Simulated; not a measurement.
cis-Mn(CN)2(en)2 (C₆H₁₆MnN₆). Charge 0, multiplicity 6. Geometry PBE-D4/def2-SVP, basis def2-TZVP.

```csv
run,HOMO (eV),LUMO (eV)
A,-5.27,-0.10
B,-3.46,-1.96
C,-4.56,-0.58
D,-5.59,0.26
E,-3.87,-1.26
F,-4.88,-0.47
```

HSE06 is defined as in plane-wave codes, on full-range PBE exchange. Single mean-field runs in def2-TZVP are fitted with def2-universal-jkfit. The order of the spin states hangs on the level: the doublet lies 0.23 eV below the sextet at PBE-D4/def2-TZVP, but 1.02 eV above it at PBE0-D4/def2-TZVP.

HOMO and LUMO are taken over both spins.

The runs used HSE06, PBE, PBE0, r2SCAN, r2SCAN0, r2SCANh. Estimate which is which.

A PBE0 (25 % exact exchange); B PBE (0 % exact exchange); C r2SCANh (10 % exact exchange); D r2SCAN0 (25 % exact exchange); E r2SCAN (0 % exact exchange); F HSE06 (range-separated). Exact exchange lowers occupied and raises empty levels; among semilocal functionals meta-GGAs tend to open the gap a little, and such runs are hard to tell apart. The gap grows from 1.50 eV (PBE) to 5.85 eV (r2SCAN0).

Time and hardware: 6 timed runs behind this (inputs of 29 atoms) needed 6.5 to 9 s of wall time each (median 8.3 s), on one NVIDIA H100 GPU, with 2 threads of AMD EPYC 7R13. The hosts and some GPUs were shared, and the program was a development build.
